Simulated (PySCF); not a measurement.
## Ionisation energy along the 13-electron series

Calculated with PySCF 2.14 and a two-component X2C-1e Hamiltonian (Gaussian nucleus, no Breit or QED terms), each ion in its own even-tempered basis scaled to its charge; GMP2 freezes 1s2 and drops the highest virtual spinors. Values in eV. NIST values: (m) measured, (s) semi-empirical, (t) theoretical.

```
  ion  configuration  GHF (spin-free)  GMP2 (spin-free)  GHF (screened spin-orbit)  GMP2 (screened spin-orbit)           NIST
Po⁷¹⁺   [Ne] 3s2 3p1           8740.5            8741.2                     9231.1                      9231.0  9220 ± 60 (t)
Rn⁷³⁺   [Ne] 3s2 3p1           9240.6            9241.3                     9793.2                      9793.1  9780 ± 90 (t)
```

Task: Fill in the row of At⁷²⁺.

Result: configuration: [Ne] 3s2 3p1; GHF (spin-free): 8988.6; GMP2 (spin-free): 8989.4; GHF (screened spin-orbit): 9509.4; GMP2 (screened spin-orbit): 9509.3; NIST: 9500 ± 70 (t).
